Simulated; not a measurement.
Reactions of H6SSi2, SMILES `[SiH3][SiH2]S`.

Gas-phase electronic energies from the program, PBE0-D4/def2-TZVP geometries. CCSD(T)/CBS is the MP2 limit (def2-TZVPP, def2-QZVPP) plus CCSD(T) − MP2 in def2-TZVPP, frozen cores. This one scheme is used for every species. Functionals use def2-TZVPP. Open shells (•) are unrestricted, without spin–orbit coupling. For Ge outer-core shells are correlated without core-valence functions, which leaves a few kJ/mol of doubt a bond. Scalar relativity is left out up to krypton. One conformer a species, not always the lowest.

| reaction | HF/CBS(def2) (eV) | r2SCAN-D4 (eV) | PBE0-D4 (eV) | CCSD/CBS(def2) (eV) | CCSD(T)/CBS(def2) (eV) |
| --- | --- | --- | --- | --- | --- |
| `[SiH3][SiH2]S` + `CNC` → `CN(C)[SiH2]S` + SiH₄ | -0.69 | -0.59 | -0.51 | -0.64 | -0.65 |
| `[SiH3][SiH2]S` + `OCS` → `OCS[SiH2]S` + SiH₄ | -0.69 | -0.82 | -0.76 | -0.75 | -0.80 |
| `[SiH3][SiH2]S` + `C=C[SiH3]` → `C=C[SiH2][SiH2]S` + SiH₄ | 0.05 | -0.06 | -0.06 | -0.03 | -0.05 |
| `[SiH3][SiH2]S` + `[NH2][GeH3]` → `[SiH3][SiH2][NH][GeH3]` + H₂S | -0.03 | 0.09 | 0.10 | 0.02 | 0.03 |
| `[SiH3][SiH2]S` + `O[SiH3]` → `[SiH3]O[SiH2][SiH3]` + H₂S | -0.63 | -0.40 | -0.34 | -0.47 | -0.44 |
| `[SiH3][SiH2]S` + `BNC` → `BN(C)[SiH2][SiH3]` + H₂S | 0.26 | 0.28 | 0.30 | 0.21 | 0.20 |
| `[SiH3][SiH2]S` + `OBCl` → `[SiH3][SiH2]OBCl` + H₂S | -0.37 | -0.17 | -0.10 | -0.24 | -0.21 |
| `[SiH3][SiH2]S` + `O[SiH2]O` → `O[SiH2]O[SiH2]S` + SiH₄ | -1.46 | -1.19 | -1.08 | -1.26 | -1.24 |
| `[SiH3][SiH2]S` + `CO[SiH2][S][GeH3]` → `[SiH3][SiH2][S][GeH3]` + `CO[SiH2]S` | 0.02 | 0.02 | 0.01 | 0.02 | 0.01 |
| `[SiH3][SiH2]S` → `[SH]`• + `[SiH2][SiH3]`• | 2.64 | 3.65 | 3.74 | 3.74 | 3.85 |

Largest T1 diagnostic: 0.015, for `[SiH2][SiH3]`•.

Wall-clock times of runs on species here (2 to 15 atoms): PBE0-D4/def2-TZVPP single point (24 runs), 0.25 to 5.5 s each on 2 to 4 threads, plus one NVIDIA H100 GPU for one of the runs; PBE0-D4/def2-TZVP vibrational analysis (18 runs), 2.9 s to 5.7 min each on 2 to 4 threads, plus one NVIDIA H100 GPU for one of the runs. They ran on various AMD EPYC, Arm Neoverse and Intel Xeon processors (where recorded). Some hosts and some GPUs were shared, and the program was a development build.
